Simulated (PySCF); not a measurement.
The complex [Ti(CN)5]2- (charge -2) contains Ti(III), shell d1. The structure is a PBE0-D3(BJ)/def2-SVP, IEF-PCM water geometry optimised for multiplicity 2; coordination trigonal bipyramidal, point group C2v, metal–donor distances 2.14–2.18 Å.

```
11

Ti    0.0000    0.0000    0.0000
C    -0.1035    0.1793    2.1666
N    -0.1462    0.2532    3.3317
C    -0.1035    0.1793   -2.1666
N    -0.1462    0.2532   -3.3317
C    -1.0814    1.8730    0.0000
N    -1.6646    2.8831    0.0000
C    -0.9116   -1.9395    0.0000
N    -1.4209   -2.9895    0.0000
C     2.1354   -0.1803    0.0000
N     3.2994   -0.2642    0.0000
```

Method (PySCF 2.14, density fitting): CASSCF(1,5) with orbitals averaged over all microstates of the shell, strongly contracted NEVPT2 on the averaged canonical orbitals; basis x2c-TZVPall on the metal, x2c-SVPall elsewhere; spin-free X2C; IEF-PCM water; spin-orbit coupling by state interaction with the mean-field operator over all roots.

Task: Which term lies lowest, and with what spin?

Result: 2A2 (S = 1/2, orbital degeneracy 1), orbital occupations from the lowest 1.0 0.0 0.0 0.0 0.0, by NEVPT2.

Task: List the excited states of the same spin.

Result: By NEVPT2: 2B1 at 660 cm⁻¹; 2A1 at 4413 cm⁻¹; 2B2 at 7406 cm⁻¹ (1350 nm); 2A1 at 26567 cm⁻¹ (376 nm). The strongest, at 7406 cm⁻¹, has f = 6.2e-04.

Task: What ligand-field parameters describe the result?

Result: At NEVPT2 level: orbital energies 0, 660, 4413, 7406, 26567 cm⁻¹; ζ = 122 cm⁻¹ (free ion 152).

Task: What are the magnetic parameters?

Result: The ground doublet has g = 1.651, 1.878, 1.940. μeff is 1.81 μB at 300 K and 1.59 μB at 10 K; the spin-only value is 1.73 μB.

An active orbital has only 0.73 squared overlap with the free ion's shell, so the metal shell alone is a small active space here. NEVPT2 on the d shell alone tends to put d–d bands too high for such charged or covalently bound ions.

The job took 23 s on one thread of Arm Neoverse V1 (shared host), with 188 basis functions and a peak of 0.84 GiB, launched as `OMP_NUM_THREADS=1 python lf_run.py task.json out`.
